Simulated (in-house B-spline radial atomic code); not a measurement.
# RPA and G0W0 on SCAN: Rf4+

Configuration [Rn] 5f14, mean-field start SCAN. Computed with a B-spline radial code for spherical atoms: all electrons, scalar-relativistic (spin-free one-electron X2C), finite nucleus, each spin shell either full or empty, empty states to l = 9 with an (l + 1/2)⁻⁴ tail; G0W0 by contour deformation at full frequency.

Without the two-electron picture change, the correlation of inner shells comes somewhat too large for so heavy an element.

Command:
```bash
python run_gw.py task.json out
```
Settings (radii: box in bohr, nucleus in fm):
```
Z                        104
electrons                100
configuration            [Rn] 5f14
hamiltonian              x2c
method                   scan,scan
lmax                     9
rms_radius               5.95324
spin_polarised           False
box_radius               11.96
intervals                67
```

Run time, properties included: 4.5 s on 1 thread of Intel(R) Xeon(R) 6975P-C (shared host).

Energies (hartree):

```csv
term,value
mean-field total,-38526.27989
Hartree-Fock functional on these orbitals,-38514.10512
direct second order,-11.282
second-order exchange,2.7045
SOSEX correction,2.5309
```

Problem. What is the RPA correlation energy, and what remains with SOSEX?

Solution. RPA gives -9.7999 hartree (-2.67 eV per electron); RPA + SOSEX gives -7.269, and the second-order doubles -8.5776 hartree (no singles). RPA lacks exchange-type terms and so overcorrelates at short range.

Quasi-particle levels (eV):

```tsv
level	occupied	mean field	Σx - vxc	Σc	QP weight	G0W0
5f	yes	-56.17	-10.95	?	?	?
6p	yes	-72.22	-8.03	-0.59	0.943	-80.84
6d	no	-35.85	6.40	-1.56	0.971	-31.02
```

G0W0 = mean field + (Σx - vxc) + Σc, with Σc (partial-wave tail included) taken at the quasi-particle energy. Only the outer levels were computed. Levels of low weight are left out.

Problem. Where does G0W0 put 5f?

Solution. At -65.72 eV, with Σc = 1.41 eV and a quasi-particle weight of 0.929. The tabulated removal energy is 64 ± 1.9 eV (NIST, tabulated theory); the calculation leaves out spin-orbit coupling, Breit and QED terms, and what these don't explain is the method's own error.
